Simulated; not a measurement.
Geometry (Å), basis aug-cc-pVDZ:
```xyz
4

F     -1.09388    -1.24703     0.00577
Ge     0.00000     0.00000     0.00000
F      1.62656    -0.32366    -0.03510
F     -0.53269     1.57069     0.02934
```

Output of a run of the program:

```
WARN dft: RAYON_NUM_THREADS=1 ignored (pool sized by the plan → 1); use --threads N
Functional definition: HF
integrals: 0.15 GiB planned
1037 factors; integrals over basis functions are off by at most 3.5e-4 eV
mean field: 0.47 GiB planned
mean field evaluation 1: about -64576.5300 eV, gradient 6.8e1 eV
mean field evaluation 2: about -64576.6397 eV, gradient 6.8e1 eV
mean field evaluation 4: about -64583.8137 eV, gradient 1.8e0 eV
mean field evaluation 8: about -64583.8489 eV, gradient 9.6e-2 eV
mean field evaluation 16: about -64583.6641 eV, gradient 1.7e0 eV
mean field -64583.84893365 eV, -2373.4126718066 hartree, gradient 7.4e-6 eV, S^2 0.000000; 0 other end points of the search recorded, 0 dependent functions left out
17 core orbitals not correlated
reference -64583.84893365 eV, -2373.4126718066 hartree; 12, 12 occupied and 76, 76 virtual orbitals, 1037 factors
densities: 0.53 GiB planned
second order -19.10711638 eV of doubles, -0.00000000 eV of singles
coupled cluster: 0.38 GiB planned
cycle   1  -18.48022961 eV  change    6.3e-1 eV  update   1.3e-1
cycle   2  -18.96286320 eV  change   -4.8e-1 eV  update   4.2e-2
cycle   3  -19.08271342 eV  change   -1.2e-1 eV  update   2.0e-2
cycle   4  -19.07387966 eV  change    8.8e-3 eV  update   4.2e-3
cycle   5  -19.06680598 eV  change    7.1e-3 eV  update   1.6e-3
cycle   6  -19.06774424 eV  change   -9.4e-4 eV  update   4.9e-4
cycle   7  -19.06784593 eV  change   -1.0e-4 eV  update   1.4e-4
cycle   8  -19.06768698 eV  change    1.6e-4 eV  update   4.5e-5
cycle   9  -19.06768435 eV  change    2.6e-6 eV  update   1.4e-5
cycle  10  -19.06770002 eV  change   -1.6e-5 eV  update   4.9e-6
perturbative correction -0.51619721 eV, -0.0189698975 hartree
the calculation of the forces begins
Total energy: -64603.43283088 eV, -2374.1323667553 hartree
Atom 0 at    -1.093875    -1.247033     0.005766 Å, force    -0.456697    -0.520641     0.002407 eV/Å
Atom 1 at    -0.000000    -0.000000     0.000000 Å, force     0.000001     0.000001    -0.000000 eV/Å
Atom 2 at     1.626561    -0.323659    -0.035102 Å, force     0.679094    -0.135128    -0.014655 eV/Å
Atom 3 at    -0.532686     1.570692     0.029336 Å, force    -0.222398     0.655769     0.012248 eV/Å
Dipole moment:     0.000000     0.000000    -0.000000 e Å
```

### Question
Write an input that produces this run.

### Answer
Several could match; the one computed here: 
Input:
```yaml
crystal:
  periodic: [false, false, false]
  atoms:
    - {symbol: F, position_ang: [-1.09387531, -1.24703347, 0.00576626]}
    - {symbol: Ge, position_ang: [-0.00000000, -0.00000000, 0.00000000]}
    - {symbol: F, position_ang: [1.62656133, -0.32365871, -0.03510244]}
    - {symbol: F, position_ang: [-0.53268602, 1.57069217, 0.02933618]}
basis:
  gaussian:
    orbitals: aug-cc-pVDZ
total_charge: 1
magnetization: {spin_polarized: false}
correlation: {method: ccsd_t, electrons: outside_noble_gas}
output: {forces: true}
```
